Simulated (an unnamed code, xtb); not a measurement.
# Ligand exchange: CH7ClSi2 + CHClF2 → SiH2(SiH3)Cl + C2H3ClF2

Species: CH7ClSi2 `C[SiH2][SiH2]Cl`, singlet; CHClF2 (difluorochloromethane) `FC(F)Cl`, singlet; SiH2(SiH3)Cl, singlet; C2H3ClF2 `CC(F)(F)Cl`, singlet. The partners trade CH3 for H: Si–CH3 and C–H bonds give way to Si–H and C–CH3.

Shapes, held fixed at every level: PBE0-D4/def2-TZVP. Flexible molecules stand in one conformer, not always the lowest. Programs: unnamed code, xtb 6.7.1. Electronic energies: no zero-point or thermal term.

**Question.** Estimate ΔE of this reaction.

**Answer.** The highest level, CCSD(T)/CBS estimate, gives ΔE = +8.9 kJ/mol; the levels span -55.5 to +12.9. They disagree on the sign: 7 of 8 are positive. GFN2-xTB strays far from the other rows. The column of differences is taken from that level and isn't an error. No measured value is set beside it here. The CBS estimate extrapolates MP2 from def2-TZVPP and def2-QZVPP and adds CCSD(T) − MP2 in the triple-zeta set, cores frozen. Core time is wall time times threads, on shared x86 and Arm servers, and rough.

```
               level                    kind  ΔE (kJ/mol)  less CCSD(T)/CBS estimate core time (sum over the molecules)
            GFN2-xTB          semi-empirical        -55.5                      -64.4                                  –
       HF/def2-TZVPP            Hartree–Fock         +6.5                       -2.4                                  –
   PBE-D4/def2-TZVPP                     GGA        +12.9                       +4.0                               23 s
r2SCAN-D4/def2-TZVPP                meta-GGA         +8.6                       -0.3                               39 s
  wB97M-V/def2-TZVPP  range-separated hybrid         +8.7                       -0.2                               89 s
      MP2/def2-TZVPP     perturbation theory        +11.3                       +2.4                                  –
  CCSD(T)/def2-TZVPP   coupled cluster or CI         +8.9                        0.0                            8.7 min
CCSD(T)/CBS estimate   coupled cluster or CI         +8.9                        0.0                             12 min
```

Time and hardware: wall time, on various AMD EPYC, Arm Neoverse and Intel Xeon processors (where recorded): r2SCAN-D4/def2-TZVPP single point in the unnamed code (4 runs, 5 to 11 atoms), 3 to 5.5 s each on 2 to 4 threads; wB97M-V/def2-TZVPP single point in the unnamed code (4 runs, 5 to 11 atoms), 6.5 to 12 s each on 2 to 4 threads; PBE0-D4/def2-TZVP vibrational analysis in the unnamed code (3 runs, 5 to 8 atoms), 28 to 76 s each on 2 to 4 threads. Each time covers all that its run computed. Some hosts were shared with other jobs. The unnamed code was a development build.
